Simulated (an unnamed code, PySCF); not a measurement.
Potential energy curve for SMILES N[SiH3]. The Si1–N5 bond (Si1 also carries H, H, H; N5 carries H, H) is stretched with both fragments frozen at the PBE0/def2-TZVP optimised geometry.

Computed with: RKS-PBE = restricted PBE/cc-pVDZ (unnamed code); UKS-PBE = unrestricted PBE/cc-pVDZ in the unnamed code; UKS-CAM-B3LYP = unrestricted CAM-B3LYP/cc-pVDZ in PySCF 2.14.0; UCCSD(T) = CCSD(T) on UHF/cc-pVDZ, 6 core orbitals frozen (PySCF 2.14.0).

Energies relative to the lowest point of each curve near equilibrium, in mEh; the last columns give the difference from UCCSD(T):

| R / Å | RKS-PBE | UKS-PBE | UKS-CAM-B3LYP | UCCSD(T) | RKS-PBE − UCCSD(T) | UKS-PBE − UCCSD(T) | UKS-CAM-B3LYP − UCCSD(T) |
|---|---|---|---|---|---|---|---|
| 1.37 | 137.6 | 137.6 | 131.4 | 139.6 | -2.0 | -2.0 | -8.2 |
| 1.47 | 62.4 | 62.4 | 57.9 | 62.9 | -0.5 | -0.5 | -5.0 |
| 1.55 | 28.0 | 28.0 | 24.8 | 27.9 | 0.1 | 0.1 | -3.2 |
| 1.63 | 9.1 | 9.1 | 7.1 | 8.9 | 0.3 | 0.3 | -1.7 |
| 1.69 | 2.3 | 2.3 | 1.2 | 2.0 | 0.2 | 0.2 | -0.8 |
| 1.72 | 0.6 | 0.6 | 0.0 | 0.5 | 0.1 | 0.1 | -0.5 |
| 1.76 | 0.0 | 0.0 | 0.0 | 0.0 | 0.0 | 0.0 | 0.0 |
| 1.83 | 2.3 | 2.3 | 3.3 | 2.6 | -0.4 | -0.4 | 0.7 |
| 1.89 | 6.8 | 6.8 | 8.8 | 7.6 | -0.8 | -0.8 | 1.2 |
| 1.98 | 16.6 | 16.6 | 20.1 | 18.1 | -1.5 | -1.5 | 1.9 |
| 2.14 | 39.2 | 39.2 | 45.2 | 42.2 | -3.0 | -3.0 | 3.0 |
| 2.32 | 66.9 | 66.9 | 76.0 | 71.6 | -4.7 | -4.7 | 4.4 |
| 2.61 | 107.9 | 107.9 | 122.5 | 116.4 | -8.5 | -8.5 | 6.2 |
| 2.86 | 135.6 | 133.4 | 146.7 | — | — | — | — |
| 3.08 | 153.7 | 145.5 | 154.2 | — | — | — | — |
| 3.43 | 173.1 | 154.2 | 157.8 | — | — | — | — |
| 3.83 | 186.3 | 158.1 | 159.4 | — | — | — | — |
| 4.26 | 194.6 | 160.0 | 160.5 | — | — | — | — |
| 4.61 | 198.6 | 160.8 | 161.0 | — | — | — | — |
| 5.21 | 202.4 | 161.3 | 161.4 | — | — | — | — |
| 6.05 | 204.5 | 161.5 | 161.6 | — | — | — | — |

RKS-PBE is furthest from UCCSD(T) at 2.61 (-8.5 mEh, below); its mean absolute difference over the points is 1.7 mEh.

UKS-PBE is furthest from UCCSD(T) at 2.61 (-8.5 mEh, below); its mean absolute difference over the points is 1.7 mEh.

UKS-CAM-B3LYP is furthest from UCCSD(T) at 1.37 (-8.2 mEh, below); its mean absolute difference over the points is 2.8 mEh.

Dashes: no converged value, or the column stops at the first point that the program doubted or that broke a chosen test of continuity, which isn't proof of a fault.

The restricted form behind RKS-PBE keeps the bonding electrons paired and can't separate into open-shell fragments. The unrestricted determinant behind UKS-PBE, UKS-CAM-B3LYP is spin-contaminated at 2.86 to 6.05 Å (<S²> up to 1.0, against 0.00 for a pure singlet). The unrestricted determinant behind UCCSD(T) is spin-contaminated at 2.61 to 6.05 Å (<S²> up to 1.0, against 0.00 for a pure singlet).
